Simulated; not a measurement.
Reactions of `OC(F)(F)[SiH2]Cl`.

Isolated molecules relaxed with PBE0-D4/def2-TZVP; ΔE leaves out vibrations. CCSD(T)/CBS adds triple-zeta CCSD(T) − MP2 to the extrapolated MP2 energy (def2 sets, frozen cores). This one scheme is used for every species. Functionals use def2-TZVPP. B3LYP here is the variant with VWN-RPA as its local correlation; programs differ in this. Elements past krypton have def2 core potentials. For Br, I, Sn, Zr outer-core shells are correlated without core-valence functions, which leaves a few kJ/mol of doubt a bond. Scalar relativity is left out up to krypton. One conformer a species, not always the lowest.

```tsv
reaction	HF/CBS(def2) (eV)	B2PLYP (eV)	ωB97X-V (eV)	B3LYP-D4 (eV)
`OC(F)(F)[SiH2]Cl` + `CCI` → `Cl[SiH2]CI` + `CC(O)(F)F`	-0.66	-0.59	-0.61	-0.56
`OC(F)(F)[SiH2]Cl` + `CCO` → `CCO[SiH2]Cl` + `OC(F)F`	-1.72	-1.52	-1.44	-1.46
`OC(F)(F)[SiH2]Cl` + `C[SiH](S)Cl` → `C[SiH](Cl)S[SiH2]Cl` + `OC(F)F`	-1.06	-1.03	-1.02	-1.05
`OC(F)(F)[SiH2]Cl` + `[Br][SnH3]` → `OC(F)(F)[SiH3]` + `[Cl][SnH2][Br]`	-0.04	0.00	0.03	0.00
`OC(F)(F)[SiH2]Cl` + `BN[SiH3]` → `BN([SiH3])[SiH2]Cl` + `OC(F)F`	-1.01	-0.88	-0.86	-0.87
`OC(F)(F)[SiH2]Cl` + `CO[SiH](O)F` → `O[SiH](F)[SiH2]Cl` + `COC(O)(F)F`	1.23	1.24	1.10	1.20
`OC(F)(F)[SiH2]Cl` + `C[SiH3]` → `C[SiH2]C(O)(F)F` + `[SiH3]Cl`	-0.09	-0.07	-0.08	-0.06
`OC(F)(F)[SiH2]Cl` + `O[SiH](Cl)O[SiH2]Cl` → `O[SiH2]C(O)(F)F` + `Cl[SiH2]O[SiH](Cl)Cl`	0.16	0.16	0.18	0.17
`OC(F)(F)[SiH2]Cl` + `O[SiH](O)CF` → `O[SiH](O)C[SiH2]Cl` + `OC(F)(F)F`	-1.50	-1.39	-1.45	-1.36
`OC(F)(F)[SiH2]Cl` + `[NH2][Zr]([F])([Cl])[Cl]` → `N[SiH2]C(O)(F)F` + `[F][Zr]([Cl])([Cl])[Cl]`	-0.60	-0.54	-0.50	-0.52
```

(1) Give the CCSD(T)/CBS values in the same order. (An estimate is asked.)

Largest T1 diagnostic: 0.016, for `[F][Zr]([Cl])([Cl])[Cl]`.

## Answers

(1) The calculation gave: -0.64, -1.48, -1.08, -0.01, -0.93, 1.21, -0.08, 0.17, -1.47, -0.52 eV.

Wall-clock times of runs on species here (5 to 13 atoms): PBE0-D4/def2-TZVPP single point (29 runs), 0.7 to 6 s each on 2 to 4 threads, plus one NVIDIA H100 GPU for 4 of the runs; PBE0-D4/def2-TZVP vibrational analysis (19 runs), 13 s to 5.1 min each on 2 to 4 threads. They ran on various AMD EPYC, Arm Neoverse and Intel Xeon processors (where recorded). Some hosts and some GPUs were shared with other jobs. The program was a development build.
